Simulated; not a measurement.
Program: an electronic-structure code.

The input (input.yaml):

```yaml
crystal:
  lattice:
    - [7.398, 0.0, 0.0]
    - [-3.699, 6.406856, 0.0]
    - [0.0, 0.0, 11.0]
  atoms:
    - { symbol: C, position: [0.00593338, 0.00349079, 0.08568791] }
    - { symbol: C, position: [0.22886187, 0.11572176, 0.08542234] }
    - { symbol: C, position: [0.00845918, 0.3361368, 0.11187015] }
    - { symbol: C, position: [0.2329428, 0.45216368, 0.09077876] }
    - { symbol: C, position: [0.00968086, 0.6754197, 0.09080616] }
    - { symbol: C, position: [0.22739312, 0.7827257, 0.08384912] }
    - { symbol: C, position: [0.33912, 0.00547649, 0.08159287] }
    - { symbol: C, position: [0.56187938, 0.11721118, 0.08389277] }
    - { symbol: C, position: [0.34108731, 0.33865877, 0.08569792] }
    - { symbol: C, position: [0.56101762, 0.44841287, 0.08573131] }
    - { symbol: C, position: [0.34024456, 0.6698748, 0.08384426] }
    - { symbol: C, position: [0.56299183, 0.78159858, 0.08161267] }
    - { symbol: C, position: [0.67472954, 0.00435276, 0.08388023] }
    - { symbol: C, position: [0.89243372, 0.11165165, 0.09080305] }
    - { symbol: C, position: [0.66918024, 0.33491611, 0.09084865] }
    - { symbol: C, position: [0.8936657, 0.45094169, 0.11190428] }
    - { symbol: C, position: [0.67323837, 0.67133982, 0.08545483] }
    - { symbol: C, position: [0.89617701, 0.78356212, 0.08571517] }
    - { symbol: Se, position: [-0.04888728, 0.39349706, 0.29060774] }
basis:
  ecutwfc: 420.0
kpoints:
  mp_grid: { grid: [2, 2, 1] }
hamiltonian:
  xc: pbesol
scf:
  occupations: { method: gaussian, width: 0.05 }
  lower_state_search: "off"
  max_iter: 84
neb:
  images: 3
  f_tol: 0.05
  initial_path: linear
  max_iterations: 8
  final_atoms:
    - { symbol: C, position: [0.00968086, 0.00875303, 0.09080616] }
    - { symbol: C, position: [0.22739312, 0.11605903, 0.08384912] }
    - { symbol: C, position: [0.00593338, 0.33682412, 0.08568791] }
    - { symbol: C, position: [0.22886187, 0.44905509, 0.08542234] }
    - { symbol: C, position: [0.00845918, 0.66947013, 0.11187015] }
    - { symbol: C, position: [0.2329428, 0.78549701, 0.09077876] }
    - { symbol: C, position: [0.34024456, 0.00320813, 0.08384426] }
    - { symbol: C, position: [0.56299183, 0.11493191, 0.08161267] }
    - { symbol: C, position: [0.33912, 0.33880982, 0.08159287] }
    - { symbol: C, position: [0.56187938, 0.45054451, 0.08389277] }
    - { symbol: C, position: [0.34108731, 0.6719921, 0.08569792] }
    - { symbol: C, position: [0.56101762, 0.7817462, 0.08573131] }
    - { symbol: C, position: [0.67323837, 0.00467315, 0.08545483] }
    - { symbol: C, position: [0.89617701, 0.11689545, 0.08571517] }
    - { symbol: C, position: [0.67472954, 0.33768609, 0.08388023] }
    - { symbol: C, position: [0.89243372, 0.44498498, 0.09080305] }
    - { symbol: C, position: [0.66918024, 0.66824944, 0.09084865] }
    - { symbol: C, position: [0.8936657, 0.78427502, 0.11190428] }
  order_check: true
```

Run as:

```bash
$ dft run input.yaml --threads 1 --pin off --max-ram 3072MiB --backend cpu --events-out ev --progress --plain --runs-dir out
```

Task: What happens when this is run?

Result: The program refused the input.

```
Error: invalid value for `neb.final_atoms`: lists 18 atoms but crystal.atoms has 19 — the final endpoint must contain the same atoms in the same order
```

Timing: the PBEsol path search behind this (19 atoms in its input) lasted 0.02 s of wall time on one thread of Arm Neoverse V2. The host was shared with other jobs. The program was a development build.
